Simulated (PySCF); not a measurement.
Screening by computed properties: pick the candidate that meets the target.

Species are written as SMILES; each is one conformer at its optimised geometry, gas phase, non-relativistic unless stated; the electronic structure was computed with PySCF and density fitting.

The conformers computed, where there is a choice (atom-mapped SMILES and torsion angles):
- `[CH3:1][S:2][c:3]1[cH:4][cH:5][cH:6][p:7][c:8]1[Cl:9]`: C1–S2–C3–C4 -2°
- `[CH2:1]=[CH:2][C:3](=[O:4])[C:5]([F:6])=[C:7]([F:8])[F:9]`: C1–C2–C3–O4 0°, C2–C3–C5–F6 0°
- `[CH2:1]=[CH:2][C@H:3]([F:4])[C:5](=[CH2:6])[Cl:7]`: C1–C2–C3–F4 3°, C2–C3–C5–C6 106°
- `[Cl:1][CH2:2]/[CH:3]=[C:4]1\[CH2:5][SiH2:6]1`: Cl1–C2–C3–C4 -112°
- `[SiH3:1][CH2:2][C@@H:3]1[CH:4]=[C:5]1[Cl:6]`: Si1–C2–C3–C4 145°

The conformers of `Cl[C@H]1C=CC[SiH2]1` aren't listed.

Question: Wanted: dipole moment below 2 D (CAM-B3LYP/def2-SVPD) and electronic spatial extent ⟨r²⟩ about the centre of nuclear charge above 1400 bohr² (CAM-B3LYP/def2-SVPD), at GFN2-xTB geometries. Which candidate meets both?
A. `[SiH3]C[C@@H]1C=C1Cl`
B. `CSc1cccpc1Cl`
C. `C=C[C@H](F)C(=C)Cl`
D. `ClC/C=C1\C[SiH2]1`
E. `[SiH3]C1=NN=CC(Cl)=N1`
F. `C=CC(=O)C(F)=C(F)F`

Answer: E. Computed values:
```
              species  dipole moment  electronic spatial extent ⟨r²⟩ about the centre of nuclear charge
   C=C[C@H](F)C(=C)Cl         0.59 D                                                          982 bohr²
[SiH3]C1=NN=CC(Cl)=N1         1.20 D                                                         1507 bohr²
 [SiH3]C[C@@H]1C=C1Cl         1.43 D                                                         1114 bohr²
   C=CC(=O)C(F)=C(F)F         2.28 D                                                         1279 bohr²
    ClC/C=C1\C[SiH2]1         2.49 D                                                         1306 bohr²
         CSc1cccpc1Cl         3.76 D                                                         1899 bohr²
```

Question: Wanted: lowest triplet excitation (Tamm–Dancoff) between 4.3 eV and 4.6 eV (TDA CAM-B3LYP/def2-SVPD) and HOMO energy above -9.4 eV (CAM-B3LYP/def2-SVPD), at GFN2-xTB geometries. Which candidate meets both?
A. `C=C[C@H](F)C(=C)Cl`
B. `ClC/C=C1\C[SiH2]1`
C. `C(Cl)C#C[SiH2]C`
D. `C=CC(=O)C(F)=C(F)F`
E. `CSc1cccpc1Cl`
F. `Cl[C@H]1C=CC[SiH2]1`

Answer: F. Computed values:
```
            species  lowest triplet excitation (Tamm–Dancoff)  HOMO energy
       CSc1cccpc1Cl                                   3.05 eV     -7.70 eV
 C=CC(=O)C(F)=C(F)F                                   3.21 eV     -9.45 eV
  ClC/C=C1\C[SiH2]1                                   3.97 eV     -8.70 eV
 C=C[C@H](F)C(=C)Cl                                   4.21 eV     -8.96 eV
Cl[C@H]1C=CC[SiH2]1                                   4.33 eV     -8.83 eV
    C(Cl)C#C[SiH2]C                                   4.80 eV     -9.34 eV
```

Question: Wanted: HOMO–LUMO gap above 9.54 eV (CAM-B3LYP/def2-SVPD) and static isotropic polarisability below 92 au (CAM-B3LYP/def2-SVPD), at GFN2-xTB geometries. Which candidate meets both?
A. `C=C[C@H](F)C(=C)Cl`
B. `C1/C([SiH2]1)=C\CCl`
C. `C[SiH2]C#CCCl`
D. `CSC1=CC=CP=C1Cl`
E. `[SiH3]c1nncc(Cl)n1`
F. `[SiH3]C[C@@H]1C=C1Cl`
G. `C=CC(=O)C(F)=C(F)F`

Answer: C. Computed values:
```csv
species,HOMO–LUMO gap,static isotropic polarisability
CSC1=CC=CP=C1Cl,6.94 eV,130.4 au
[SiH3]c1nncc(Cl)n1,7.37 eV,94.7 au
C=CC(=O)C(F)=C(F)F,7.89 eV,68.4 au
C1/C([SiH2]1)=C\CCl,8.92 eV,93.0 au
[SiH3]C[C@@H]1C=C1Cl,9.36 eV,85.7 au
C=C[C@H](F)C(=C)Cl,9.49 eV,74.4 au
C[SiH2]C#CCCl,9.60 eV,90.1 au
```

Question: Wanted: smallest rotational constant between 0.6 GHz and 1 GHz (GFN2-xTB) and lowest singlet excitation below 4 eV (TDDFT CAM-B3LYP/def2-SVPD), at GFN2-xTB geometries. Which candidate meets both?
A. `C[SiH2]C#CCCl`
B. `C(/CCl)=C1/C[SiH2]1`
C. `CSc1cccpc1Cl`
D. `C=CC(=O)C(F)=C(F)F`
E. `C=C[C@H](F)C(=C)Cl`

Answer: D. Computed values:
```csv
species,smallest rotational constant,lowest singlet excitation
CSc1cccpc1Cl,0.559 GHz,4.17 eV
C[SiH2]C#CCCl,0.688 GHz,5.57 eV
C=CC(=O)C(F)=C(F)F,0.799 GHz,3.66 eV
C(/CCl)=C1/C[SiH2]1,0.855 GHz,5.18 eV
C=C[C@H](F)C(=C)Cl,1.205 GHz,6.66 eV
```

Timing: 8 timed runs behind this (TDDFT CAM-B3LYP/def2-SVPD; inputs of 12 to 15 atoms) took 40 s to 3 min of wall time each (median 89 s), on one thread of Intel Xeon at 2.5 GHz or Intel Xeon at 2.7 GHz (where recorded). Some hosts were shared with other jobs, which can slow a run.
